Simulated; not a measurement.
Consider the formal loss of a carbene: `BOC(C)[SiH3]` → `BOC[SiH3]` + `[CH2]` (triplet).

Gas-phase electronic energies from the program, PBE0-D4/def2-TZVP geometries. CCSD(T)/CBS is the MP2 limit (def2-TZVPP, def2-QZVPP) plus CCSD(T) − MP2 in def2-TZVPP, frozen cores. This one scheme is used for every species. DFT in def2-TZVPP. Triplets are unrestricted, without spin–orbit coupling. Each species was taken in one conformer, which may not be the lowest.

`BOC(C)[SiH3]`:

Z-matrix (Å, degrees):
```
C
O 1 1.432
Si 1 1.900 2 107.7
C 1 1.514 2 109.1 3 123.0
H 1 1.099 2 108.7 3 -117.5
B 2 1.340 1 122.4 3 116.8
H 3 1.488 1 109.1 2 -177.7
H 3 1.486 1 109.6 2 62.6
H 3 1.486 1 109.6 2 -58.0
H 4 1.093 1 110.5 2 -179.4
H 4 1.092 1 110.9 2 -59.2
H 4 1.093 1 110.7 2 60.8
H 6 1.204 2 120.2 1 0.6
H 6 1.196 2 116.9 1 -179.5
```

`BOC[SiH3]`:

Z-matrix (Å, degrees):
```
C
O 1 1.424
Si 1 1.893 2 110.3
H 1 1.094 2 107.9 3 120.2
H 1 1.097 2 110.5 3 -122.4
B 2 1.340 1 122.3 3 113.9
H 3 1.484 1 110.2 2 58.9
H 3 1.486 1 109.3 2 -61.6
H 3 1.488 1 108.5 2 178.9
H 6 1.196 2 116.8 1 -179.0
H 6 1.203 2 120.2 1 1.1
```

`[CH2]` (triplet):

Z-matrix (Å, degrees):
```
C
H 1 1.079
H 1 1.079 2 134.9
```

```csv
level,ΔE (kJ/mol)
ωB97X-V,455.7
CCSD/def2-TZVPP,422.9
```

Q: What does CCSD(T)/CBS give? (An estimate is asked.)

A: The calculation gave: +446.3 kJ/mol. The listed levels differ from it by 9.4, -23.4 kJ/mol.

Largest T1 diagnostic among the species: 0.014.

In def2-TZVPP, CCSD(T) changes the Hartree–Fock value by +140.7 kJ/mol (the triples alone add +12.0 kJ/mol) and MP2 changes it by +154.3 kJ/mol. The D4 term adds +12.7 kJ/mol with B3LYP and +7.0 kJ/mol with PBE0; it sums over pairs of atoms, weighted by their polarisabilities, and B3LYP, whose exchange is more repulsive, gets the larger term.

B3LYP here is the variant with VWN-RPA as its local correlation; programs differ in this.

CCSD(T)/CBS has its own doubt, a few kJ/mol and more with outer-core shells, so smaller differences from it don't rank the levels.

Wall-clock times of runs on species here (3 to 14 atoms): PBE0-D4/def2-TZVPP single point (3 runs), 0.5 to 3.6 s each on 2 to 4 threads; CCSD(T)/def2-QZVPP single point, 5.5 s on 2 threads; wB97X-V/def2-TZVPP single point (3 runs), 0.96 to 10 s each on 2 to 4 threads; PBE0-D4/def2-TZVP relaxation (3 runs), 2.4 to 44 s each on 2 to 4 threads; PBE0-D4/def2-TZVP vibrational analysis (2 runs), 1.9 s to 2.8 min each on 2 threads; CCSD(T)/def2-TZVPP single point (3 runs), 1 s to 7.7 min each on 2 to 4 threads. They ran on various AMD EPYC and Arm Neoverse processors. The hosts were shared with other jobs. The program was a development build.
